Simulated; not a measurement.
Results at the PBE0-D4/def2-TZVP geometry: size of the dipole moment (ωB97M-V/def2-TZVPP) 1.95 D; HOMO–LUMO gap (ωB97M-V/def2-TZVPP) 12.57 eV; HOMO–LUMO gap (PBE0/def2-TZVPP) 8.91 eV.

Each molecule was computed in one conformer, which needn't be the lowest.

Q: Which molecule gave them?
A. `F[SiH2]C[SiH2]Cl`
B. `CO[Si](C)(C)C[Si](Cl)(Cl)OC`
C. `C[SiH](O)O[Si](C)(O)O`
D. `[OH][GeH2][SiH](O)O`

A: C. The others give `CO[Si](C)(C)C[Si](Cl)(Cl)OC`: 3.30, 12.27, 8.59; `[OH][GeH2][SiH](O)O`: 1.00, 11.31, 7.49; `F[SiH2]C[SiH2]Cl`: 0.61, 12.32, 8.33.

Wall time of a run on species here: PBE0-D4/def2-TZVP vibrational analysis, 2.2 min. It ran on 4 threads of Arm Neoverse V2. Shared host; development build.
